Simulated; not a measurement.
Species: Lv. Configuration: [Rn] 5f14 6d10 7s2 7p4 (a chosen configuration; the ground configuration is not known). All-electron calculation, scalar-relativistic Kohn-Sham, PBE, spin-polarised, spherical densities, finite nucleus; open shells are filled with parallel spins first (spin-orbit coupling, left out, can overturn this in heavy ions); Fermi nuclear charge, rms radius 6.12 fm (estimated from 0.836 A^(1/3) + 0.57 fm). Program: a radial shooting solver on a logarithmic mesh with Libxc functionals.

Radial electron density D(r) = 4 pi r^2 rho(r):

r (bohr)   D(r) (e/bohr)  spin D(r)
0.0005966          52.72  -0.000105
0.0008216          71.65  -0.000137
0.001131           94.85  -0.000166
0.001558           121.5  -0.000179
0.002146           149.2  -0.000142
0.002955           173.4  0.0000154
0.00407            187.4   0.000432
0.005604           185.7    0.00136
0.007718           169.7    0.00316
0.01063            154.6    0.00617
0.01464            165.5    0.00997
0.02016            209.8     0.0121
0.02776            245.9    0.00812
0.03823            224.3   -0.00104
0.05264            194.2  0.0000593
0.07192            230.5     0.0162
0.09904            234.6     0.0103
0.1364             172.8    0.00186
0.1878             191.6     0.0322
0.2587             150.7  -0.000495
0.3562             82.32     0.0532
0.4906             83.58     0.0112
0.6756             53.07     0.0686
0.9303             29.86      0.135
1.281              17.35    -0.0594
1.764              8.092      0.439
2.43               3.530      0.910
3.346              1.444      0.627
4.608             0.4093      0.189
6.346            0.06083     0.0246
8.739           0.003606    0.00103

D(r) has 5 maxima, at r = 0.00463, 0.0291, 0.0858, 0.202, 0.460 bohr, and minima at 0.0113, 0.0522, 0.147, 0.377 bohr, inside which lie 1.76, 10.45, 30.32, 62.67 electrons.

Time and hardware: the calculation behind this took 0.41 s on one thread (processor not recorded).
